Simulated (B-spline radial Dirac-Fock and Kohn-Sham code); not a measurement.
**Md⁵⁺: photoemission with 748 eV photons**

System: mendelevium as Md⁵⁺, configuration [Rn] 5f10.

Model: Dirac-Hartree-Slater photoionisation with all multipoles and Dirac-Fock thresholds. Program: a radial B-spline solver. The asymmetry parameter β is from the dipole term alone. Kinetic energies are from the vacuum level. Open shells are spread statistically over j, without multiplet splitting.

The last column is dσ/dΩ = σ/(4π) · [1 + β P₂(cos θ)] at θ = 0° from the polarisation vector of linearly polarised light.

```
  subshell  electrons  binding (eV)  kinetic (eV)  σ (kb)      β  dσ/dΩ (kb/sr)
N6 (4f5/2)          6         697.7         50.31    1200   1.01            192
N7 (4f7/2)          8         678.7         69.31       ?      ?              ?
   O1 (5s)          2         554.0         194.0    26.6   0.55           3.27
O2 (5p1/2)          2         467.7         280.3    19.0  -0.04           1.45
O3 (5p3/2)          4         365.1         382.9     105   0.31           10.9
O4 (5d3/2)          4         236.5         511.5    87.5  -0.04           6.69
O5 (5d5/2)          6         221.0         527.0     147   0.54           18.1
O6 (5f5/2)       4.29         79.01         669.0     128   0.64           16.7
O7 (5f7/2)       5.71         76.48         671.5     167   0.70           22.7
   P1 (6s)          2         135.8         612.2    7.71   0.97           1.21
P2 (6p1/2)          2         105.7         642.3    4.67   0.26          0.469
P3 (6p3/2)          4         85.72         662.3    21.9   0.66           2.90
```

Question: What are σ and β for N7 (4f7/2)?

Answer: σ = 1950 kb, the largest of all subshells and 50 % of the total, and β = 0.77, which gives dσ/dΩ = 274 kb/sr.

Values without a named source are computed, but for edge energies of neutral atoms, which are taken from tables.
